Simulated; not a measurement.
Results of a calculation; reference values are marked as such.
Species: Sm+. Configuration: [Xe] 4f7 (not the ground configuration). Level of theory: scalar-relativistic Kohn-Sham, SCAN, spin-unpolarised, spherical densities, finite nucleus; meta-GGA in the generalised Kohn-Sham scheme; Fermi nuclear charge, rms radius 5.0819 fm (a radial shooting solver on a logarithmic mesh with Libxc functionals).

Local quantities along the radius. ELF = 1/(1 + alpha^2) is the electron localisation function; alpha = (tau - tau_W)/tau_unif compares the Pauli kinetic energy density with that of the uniform gas; -r V(r) is the screened charge that the Kohn-Sham potential presents (atomic units); 4 pi r^2 rho is in e/bohr. tau is taken from the large components.

| r (bohr) | ELF | alpha | -r V(r) | 4 pi r^2 rho |
|---|---|---|---|---|
| 0.0008115 | 0.999 | 0.02385 | 61.77 | 2.553 |
| 0.0009448 | 0.999 | 0.02387 | 61.73 | 3.294 |
| 0.001109 | 0.999 | 0.02405 | 61.67 | 4.294 |
| 0.001291 | 0.999 | 0.02441 | 61.61 | 5.506 |
| 0.001503 | 0.999 | 0.02497 | 61.53 | 7.033 |
| 0.001763 | 0.999 | 0.02583 | 61.44 | 9.058 |
| 0.002053 | 0.999 | 0.02694 | 61.34 | 11.46 |
| 0.00239 | 0.999 | 0.02842 | 61.23 | 14.41 |
| 0.002782 | 0.999 | 0.03036 | 61.09 | 17.99 |
| 0.003265 | 0.999 | 0.03304 | 60.92 | 22.54 |
| 0.003801 | 0.999 | 0.03640 | 60.74 | 27.65 |
| 0.004425 | 0.998 | 0.04084 | 60.53 | 33.55 |
| 0.005192 | 0.998 | 0.04711 | 60.27 | 40.56 |
| 0.006045 | 0.997 | 0.05525 | 59.98 | 47.85 |
| 0.007037 | 0.996 | 0.06652 | 59.65 | 55.50 |
| 0.008258 | 0.993 | 0.08348 | 59.25 | 63.52 |
| 0.009614 | 0.989 | 0.1071 | 58.81 | 70.57 |
| 0.01119 | 0.980 | 0.1426 | 58.32 | 76.44 |
| 0.01303 | 0.963 | 0.1970 | 57.76 | 80.52 |
| 0.01529 | 0.923 | 0.2883 | 57.11 | 82.37 |
| 0.0178 | 0.846 | 0.4270 | 56.43 | 81.68 |
| 0.02072 | 0.710 | 0.6395 | 55.60 | 79.04 |
| 0.02432 | 0.524 | 0.9539 | 54.39 | 75.41 |
| 0.02831 | 0.383 | 1.269 | 53.60 | 72.88 |
| 0.03296 | 0.326 | 1.439 | 52.28 | 73.16 |
| 0.03867 | 0.362 | 1.328 | 50.89 | 77.92 |
| 0.04502 | 0.476 | 1.049 | 49.41 | 86.57 |
| 0.05241 | 0.619 | 0.7842 | 48.21 | 97.17 |
| 0.06102 | 0.718 | 0.6264 | 46.41 | 106.0 |
| 0.07161 | 0.745 | 0.5845 | 44.50 | 109.0 |
| 0.08336 | 0.688 | 0.6729 | 42.53 | 104.2 |
| 0.09705 | 0.540 | 0.9237 | 39.95 | 93.98 |
| 0.1139 | 0.376 | 1.288 | 38.04 | 83.87 |
| 0.1326 | 0.341 | 1.390 | 35.59 | 81.05 |
| 0.1543 | 0.452 | 1.101 | 32.95 | 86.19 |
| 0.1811 | 0.640 | 0.7494 | 30.81 | 94.11 |
| 0.2109 | 0.740 | 0.5920 | 28.22 | 94.30 |
| 0.2455 | 0.728 | 0.6119 | 25.74 | 82.07 |
| 0.2858 | 0.546 | 0.9116 | 22.32 | 61.73 |
| 0.3354 | 0.267 | 1.658 | 20.31 | 43.64 |
| 0.3904 | 0.233 | 1.814 | 17.98 | 37.84 |
| 0.4545 | 0.460 | 1.083 | 15.57 | 41.35 |
| 0.5334 | 0.696 | 0.6616 | 13.61 | 45.47 |
| 0.6209 | 0.728 | 0.6106 | 11.51 | 42.53 |
| 0.7228 | 0.636 | 0.7572 | 9.372 | 33.40 |
| 0.8483 | 0.434 | 1.142 | 8.057 | 22.80 |
| 0.9875 | 0.310 | 1.491 | 6.366 | 15.90 |
| 1.15 | 0.337 | 1.404 | 5.292 | 12.26 |
| 1.338 | 0.469 | 1.063 | 4.190 | 10.18 |
| 1.571 | 0.608 | 0.8025 | 3.712 | 8.125 |
| 1.828 | 0.617 | 0.7880 | 2.877 | 5.864 |
| 2.129 | 0.506 | 0.9887 | 2.411 | 3.682 |
| 2.498 | 0.297 | 1.539 | 1.896 | 1.941 |
| 2.908 | 0.105 | 2.914 | 1.672 | 0.9224 |
| 3.385 | 0.025 | 6.264 | 1.580 | 0.4036 |
| 3.973 | 0.006 | 13.44 | 1.464 | 0.1697 |
| 4.625 | 0.002 | 22.48 | 1.382 | 0.08146 |
| 5.384 | 0.001 | 31.29 | 1.328 | 0.04278 |
| 6.268 | 0.001 | 41.96 | 1.282 | 0.02282 |
| 7.355 | 0.000 | 60.52 | 1.232 | 0.01102 |
| 8.563 | 0.000 | 93.48 | 1.182 | 0.004909 |
| 9.968 | 0.000 | 160.4 | 1.133 | 0.001875 |
| 11.7 | 0.000 | 325.1 | 1.086 | 0.0005535 |
| 13.62 | 0.000 | 744.8 | 1.050 | 0.0001371 |

On this mesh the ELF has minima near r = 0.033, 0.13, 0.39, 0.99 bohr, which separate the shells, and maxima near 0.072 (0.75), 0.21 (0.74), 0.62 (0.73), 1.8 (0.62).

Cost: the run behind this took 0.2 s of wall time on one thread (processor not recorded).
